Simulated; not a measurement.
A run on CH$_{5}$FGeO (`FC[O][GeH3]`) with other settings.

```yaml
crystal:
  periodic: [false, false, false]
  atoms:
    - {symbol: F, position_ang: [0.118068, 1.455945, -1.229658]}
    - {symbol: C, position_ang: [0.963664, 0.948501, -0.283811]}
    - {symbol: O, position_ang: [0.787237, -0.413970, -0.203133]}
    - {symbol: Ge, position_ang: [-0.801817, -1.036727, 0.405451]}
    - {symbol: H, position_ang: [1.925176, 1.119633, -0.739347]}
    - {symbol: H, position_ang: [0.736382, 1.528443, 0.648558]}
    - {symbol: H, position_ang: [-1.775966, -1.128766, -0.856424]}
    - {symbol: H, position_ang: [-0.414225, -2.381785, 0.915650]}
    - {symbol: H, position_ang: [-1.299556, -0.058790, 1.417454]}
basis:
  gaussian: {orbitals: cc-pVDZ}
magnetization: {spin_polarized: true, initial_magnetization: 2}
hamiltonian: {xc: {name: HF}}
correlation: {active_space: {window: {electrons: 3, orbitals: 2}}}
```

```sh
$ dft run in.yaml --threads 4 --pin off --events-out ev --progress --plain --max-ram 10444MiB
```

It prints (some lines left out):

```
Error: invalid value for `correlation.active_space`: it starts from restricted Hartree–Fock orbitals; set hamiltonian.xc: hf without magnetization.spin_polarized
```
